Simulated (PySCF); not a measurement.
Isomers of C2H8BN. Method used: PBE0-D3(BJ)/def2-SVP geometry optimisation, gas phase in PySCF 2.14.0. One conformer each; no zero-point energy, no entropy. No frequencies were run at this level. Point groups hold within 0.08 Å.

Question: Order them by energy at this level, lowest first, and give relative energies in kJ/mol.
A. `[CH3:1][BH:2][NH:3][CH3:4]` with C1–B2–N3–C4 180°
B. BH2(NMe2), `[H]B([H])N(C)C`
C. `[CH3:1][CH2:2][BH:3][NH2:4]` with C1–C2–B3–N4 127°

Answer: C (0.0), A (13.7), B (78.8).

| SMILES | E (Eh) | E rel (kJ/mol) | dipole (D) | point group | A, B, C (MHz) |
| --- | --- | --- | --- | --- | --- |
| CCBN | -160.36455 | 0.0 | 1.86 | C1 | 22858, 3696, 3586 |
| CBNC | -160.35932 | 13.7 | 1.73 | Cs | 32991, 3602, 3385 |
| [H]B([H])N(C)C | -160.33453 | 78.8 | 2.13 | C2v | 9145, 9079, 4834 |

Run times: 3 timed runs behind this (PBE0-D3(BJ)/def2-SVP geometry optimisation; inputs of 12 atoms) took 16 to 44 s of wall time each, on one thread of Arm Neoverse V1 or Intel Xeon at 2.5 GHz. The hosts were shared with other jobs.
